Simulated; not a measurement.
Results of a calculation; reference values are marked as such.
Bk57+, configuration [Kr] 4d4.

Level of theory: Dirac Kohn-Sham, PBEsol, spin-unpolarised, spherical densities, point nucleus; open shells fill j = l - 1/2 first (a radial shooting solver on a logarithmic mesh with Libxc functionals).

Energy parts (Ry):
total: -59400.0330
kinetic: 76640.8412
electron-nucleus: -146402.1395
Hartree: 11142.6613
exchange-correlation: -781.3961

Orbitals (lengths in bohr, moments of r in powers of bohr; r(max) is where P^2 peaks):
orbital  occ.  eigenvalue (Ry)      <r>    r(max)  small-component weight
1s1/2       2        -9932.215  0.01257  0.007335                1.45e-01
2s1/2       2        -2080.909  0.05191   0.04463                3.45e-02
2p1/2       2        -2017.381  0.04174   0.03137                3.46e-02
2p3/2       4        -1649.564  0.05266   0.04098                2.86e-02
3s1/2       2        -699.4501   0.1342    0.1258                1.22e-02
3p1/2       2        -671.5063   0.1256    0.1161                1.21e-02
3p3/2       4        -583.2294   0.1443    0.1346                1.04e-02
3d3/2       4        -541.4452   0.1239    0.1029                1.02e-02
3d5/2       6        -523.9675   0.1293    0.1077                9.83e-03
4s1/2       2        -324.3628   0.2714    0.2680                5.35e-03
4p1/2       2        -311.8549   0.2665    0.2623                5.27e-03
4p3/2       4        -282.6471   0.2942    0.2919                4.70e-03
4d3/2       4        -264.1052   0.2809    0.2746                4.52e-03
4d5/2       0        -258.2886   0.2882    0.2823                4.39e-03
5s1/2       0        -185.8610   0.4654    0.4803                2.89e-03
5p1/2       0        -179.7931   0.4648    0.4799                2.84e-03
5p3/2       0        -167.0075   0.5010    0.5207                2.61e-03

The highest occupied level is 4d3/2 at -3593.3 eV. Summed over all electrons, <r^2> = 1.471 bohr^2, which gives a Langevin (diamagnetic) susceptibility term of -1.17 x 10^-6 cm^3/mol. For comparison, the ionisation energy in NIST's Atomic Spectra Database is 3630 eV (theoretical). In exact Kohn-Sham theory the highest level is minus the ionisation energy, but local and semilocal functionals leave it too shallow, through self-interaction and a potential that decays too fast; potentials with the right tail come closer. The density falls to 0.001 e/bohr^3 at r = 0.79 bohr.

Beside tabulated values, note that spin-unpolarised runs miss the spin-polarisation part of the exchange energy of open shells.

Timing: the calculation behind this took 0.16 s (wall time) on one thread (processor not recorded).
